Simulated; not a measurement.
The actinium ion Ac1.875+, 87.125 electrons, occupied as [Rn] 7s1.125 (fractional occupations, a model configuration).

All-electron calculation, Dirac Kohn-Sham, PBEsol, spin-unpolarised, spherical densities, finite nucleus; Fermi nuclear charge, rms radius 5.6697 fm. Program: a radial shooting solver on a logarithmic mesh with Libxc functionals.

Energy parts (eV):
total: -701140.20
kinetic: 843284.58
electron-nucleus: -1794771.09
Hartree: 262413.19
exchange-correlation: -12066.87

Orbitals (lengths in bohr, moments of r in powers of bohr):
orbital,occ.,eigenvalue (eV),<r^4>,small-component weight
1s1/2,2,-106735.6,2.339e-07,1.18e-01
2s1/2,2,-19696.46,0.00003226,2.76e-02
2p1/2,2,-18989.64,0.00001860,2.77e-02
2p3/2,4,-15741.87,0.00003336,2.38e-02
3s1/2,2,-4920.514,0.001151,9.42e-03
3p1/2,2,-4595.768,0.0009808,9.38e-03
3p3/2,4,-3854.276,0.001503,8.21e-03
3d3/2,4,-3327.228,0.0009606,8.10e-03
3d5/2,6,-3174.171,0.001087,7.81e-03
4s1/2,2,-1231.767,0.02387,3.37e-03
4p1/2,2,-1086.360,0.02451,3.27e-03
4p3/2,4,-896.3226,0.03636,2.82e-03
4d3/2,4,-661.1499,0.03912,2.61e-03
4d5/2,6,-625.9068,0.04374,2.50e-03
4f5/2,6,-317.6290,0.05059,2.16e-03
4f7/2,8,-308.7519,0.05347,2.11e-03
5s1/2,2,-274.4546,0.4605,1.04e-03
5p1/2,2,-219.5775,0.5668,9.47e-04
5p3/2,4,-176.8399,0.8527,7.97e-04
5d3/2,4,-96.5810,1.577,6.12e-04
5d5/2,6,-90.3946,1.788,5.79e-04
6s1/2,2,-53.4246,11.57,2.45e-04
6p1/2,2,-38.0685,18.97,1.94e-04
6p3/2,4,-31.1396,30.25,1.55e-04
7s1/2,1.125,-13.9620,333.6,4.94e-05

The highest occupied level is 7s1/2 at -13.962 eV. The electron density at the nucleus is 4.839e+06 e/bohr^3. The density falls to 0.001 e/bohr^3 at r = 4.62 bohr. Summed over all electrons, <r^2> = 69.99 bohr^2, which gives a Langevin (diamagnetic) susceptibility term of -55.4 x 10^-6 cm^3/mol.

The calculation behind this took 0.19 s on one thread (processor not recorded).
